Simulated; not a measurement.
Reaction (substitution at a C–In bond): `C[O][In]([CH3])[Cl]` + `[F][In]([F])[SeH]` → `C[Se][In]([F])[F]` + `C[O][InH][Cl]`

Program: an electronic-structure code. Geometries: PBE0-D4/def2-TZVP. ΔE: electronic, gas phase. CBS: MP2 limit from def2 TZ/QZ plus the TZ coupled-cluster correction, frozen cores. Elements past krypton have def2 core potentials. For In, Se outer-core shells are correlated without core-valence functions, which leaves a few kJ/mol of doubt a bond. Scalar relativity is left out up to krypton. One conformer a species, not always the lowest.

| level | ΔE (kcal/mol) |
| --- | --- |
| CCSD(T)/def2-TZVPP | 10.2 |
| MP2/CBS(def2) | 11.0 |

Q: What does CCSD(T)/CBS give? (An estimate is asked.)

A: the program gave: +10.3 kcal/mol. The listed levels differ from it by -0.1, 0.7 kcal/mol.

Largest T1 diagnostic among the species: 0.016.

The D4 term adds −0.7 kcal/mol with B3LYP and −0.3 kcal/mol with PBE0; it sums over pairs of atoms, weighted by their polarisabilities, and B3LYP, whose exchange is more repulsive, gets the larger term. In def2-TZVPP, CCSD(T) changes the Hartree–Fock value by +1.3 kcal/mol (the triples alone add +0.0 kcal/mol) and MP2 changes it by +2.0 kcal/mol.

B3LYP here is the variant with VWN-RPA as its local correlation; programs differ in this.

CCSD(T)/CBS has its own doubt, a few kJ/mol and more with outer-core shells, so smaller differences from it don't rank the levels.

Wall-clock times of runs on species here (5 to 11 atoms): PBE0-D4/def2-TZVPP single point (4 runs), 3.1 to 4 s each on 2 to 4 threads; CCSD(T)/def2-TZVPP single point (4 runs), 3.9 s to 5.1 min each on 2 to 4 threads, plus one NVIDIA H100 GPU for one of the runs. They ran on AMD EPYC 7R13 or Arm Neoverse V2 (where recorded). Some hosts and some GPUs were shared, and the program was a development build.
